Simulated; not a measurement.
A set of 12 reactions (group exchange), with CCSD(T)/CBS values in kJ/mol:

```json
{"reaction": "`[CH3][SnH2][C]#N` + `C[SiH3]` → `[CH3][SnH2][CH2][SiH3]` + `C#N`", "ΔE": "43.0"}
{"reaction": "`[NH2][SbH2]` + `N=C(Br)I` → `[SbH2][I]` + `N=C(N)Br`", "ΔE": "-138.3"}
{"reaction": "`NC([TeH])[SiH2]F` + BH₃ → `B[TeH]` + `NC[SiH2]F`", "ΔE": "-98.6"}
{"reaction": "`N[SiH](O)O` + `CC#[C][GeH2][NH2]` → `[NH2][GeH2][SiH](N)O` + `CC#CO`", "ΔE": "247.8"}
{"reaction": "`CB(N)N` + `[SiH3][SiH3]` → `CB(N)[SiH2][SiH3]` + NH₃", "ΔE": "93.7"}
{"reaction": "`[CH3][AlH][SiH](C)S` + `FCCl` → `[CH3][AlH][CH2]F` + `C[SiH](S)Cl`", "ΔE": "-139.4"}
{"reaction": "`[CH3][AlH][SiH3]` + `F[CH](F)[GeH3]` → `C[C](F)(F)[GeH3]` + `[AlH2][SiH3]`", "ΔE": "13.9"}
{"reaction": "`[NH2][Ta]([NH2])(=[O])[F]` + `CSC(C)N` → `[NH2][Ta]([NH2])([NH2])=[O]` + `CSC(C)F`", "ΔE": "105.7"}
{"reaction": "`[CH3][GeH]([F])[SeH]` + `[CH3][GeH2][Cl]` → `[CH3][GeH]([Cl])[SeH]` + `[CH3][GeH2][F]`", "ΔE": "2.7"}
{"reaction": "`[CH3][GeH]([CH3])[Br]` + SiH₄ → `[CH3][GeH]([CH3])[SiH3]` + HBr", "ΔE": "84.6"}
{"reaction": "`F[BH][SnH2][SiH3]` + `CCC=C(C)C` → `C[CH2][SnH2][SiH3]` + `CC(C)=CBF`", "ΔE": "-59.8"}
{"reaction": "`[CH3][GeH2][SH]` + `C#CF` → `[CH3][GeH2][C]#CF` + H₂S", "ΔE": "20.8"}
```

Computed with an electronic-structure code on PBE0-D4/def2-TZVP structures; ΔE is electronic, products minus reactants. CCSD(T)/CBS is the MP2 limit (def2-TZVPP, def2-QZVPP) plus CCSD(T) − MP2 in def2-TZVPP, frozen cores. This one scheme is used for every species. Functionals use def2-TZVPP. B3LYP here is the variant with VWN-RPA as its local correlation; programs differ in this. Elements past krypton have def2 core potentials. For Br, Ge, I, Sb, Se, Sn, Ta, Te outer-core shells are correlated without core-valence functions, which leaves a few kJ/mol of doubt a bond. Scalar relativity is left out up to krypton. Each species was taken in one conformer, which may not be the lowest.

Question: Give the mean, mean absolute and largest difference (level minus CCSD(T)/CBS, kJ/mol) for: PBE-D4, r2SCAN-D4, B3LYP-D4, ωB97M-V, PBE, r2SCAN, PBE0, MP2/def2-TZVPP, SCS-MP2/def2-TZVPP, HF/def2-QZVPP, SCS-MP2/def2-QZVPP, HF/CBS(def2), MP2/CBS(def2), CCSD/CBS(def2). (Estimate.)

Answer: The calculation gave: 
```tsv
level	mean	mean absolute	largest
PBE-D4	-3.0	9.0	-45.1
r2SCAN-D4	-1.0	4.1	-15.5
B3LYP-D4	-0.7	4.5	-21.9
ωB97M-V	-0.9	4.3	-11.1
PBE	-2.4	9.7	-43.4
r2SCAN	-0.7	4.4	-14.9
PBE0	-2.3	8.6	-31.3
MP2/def2-TZVPP	2.3	4.6	14.0
SCS-MP2/def2-TZVPP	3.3	4.9	13.0
HF/def2-QZVPP	3.0	12.7	-36.3
SCS-MP2/def2-QZVPP	2.8	4.7	12.5
HF/CBS(def2)	3.0	12.7	-36.3
MP2/CBS(def2)	1.3	4.7	11.2
CCSD/CBS(def2)	-0.1	2.0	-6.6
```

The largest T1 diagnostic in the set is 0.020, for `[NH2][Ta]([NH2])(=[O])[F]` (customary mark 0.02).

CCSD(T)/CBS is a level of theory with its own doubt, and the functionals carry their triple-zeta basis error, so these figures describe this set and don't rank the functionals.

Wall-clock times of runs on species here (2 to 18 atoms): PBE-D4/def2-TZVPP single point (48 runs), 0.2 to 8 s each on 2 to 4 threads, plus one NVIDIA H100 GPU for 5 of the runs; r2SCAN-D4/def2-TZVPP single point (48 runs), 0.45 to 9.1 s each on 2 to 4 threads, plus one NVIDIA H100 GPU for 5 of the runs; B97M-V/def2-TZVPP single point (35 runs), 0.55 to 14 s each on 2 to 4 threads, plus one NVIDIA H100 GPU for one of the runs; CCSD(T)/def2-QZVPP single point (12 runs), 3.6 s to 7.5 min each on 2 to 4 threads, plus one NVIDIA H100 GPU for 4 of the runs; MP2/def2-QZVPP single point (35 runs), 3.8 to 40 s each on 2 to 4 threads, plus one NVIDIA H100 GPU for 7 of the runs; PBE0-D4/def2-TZVP vibrational analysis (34 runs), 2.9 s to 3 min each on 2 to 4 threads. They ran on various AMD EPYC, Arm Neoverse and Intel Xeon processors (where recorded). Some hosts and some GPUs were shared with other jobs. The program was a development build.
